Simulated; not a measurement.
Results of a calculation; reference values are marked as such.
Correlation energies from several functionals, in hartree. Species: Hg [Hg]; Po56+ [Ar] 3d10; Se5+ [Ar] 3d10 4s1; Zn [Ar] 3d10 4s2; In2+ [Kr] 4d10 5s1. Level of theory: non-relativistic Kohn-Sham, r2SCAN, spin-polarised, spherical densities, point nucleus; meta-GGA in the generalised Kohn-Sham scheme (a radial shooting solver on a logarithmic mesh with Libxc functionals). Every spin shell is full or empty, so the densities are truly spherical. Functionals are evaluated on that one density, not self-consistently.

functional       Hg    Po56+     Se5+       Zn     In2+
PW92        -8.3229  -3.7304  -2.7994  -2.6541  -4.5666
PZ          -8.3297  -3.7457  -2.7957  -2.6500  -4.5641
Wigner      -4.3263  -1.5631  -1.5442  -1.5849  -2.5103
Chachiyo    -8.2312  -3.7114  -2.7611  -2.6131  -4.5067
PW91        -5.2599  -1.9231  -1.5975  -1.5231  -2.7482
TPSS        -4.9037  -1.6781  -1.4661  -1.4074  -2.5431
revTPSS     -4.9465  -1.6886  -1.4842  -1.4316  -2.5716
r2SCAN      -4.9575  -1.6676  -1.4711  -1.4334  -2.5425

Timing: 5 timed runs behind this took 0.14 to 0.33 s of wall time each (median 0.2 s), on one thread (processor not recorded).
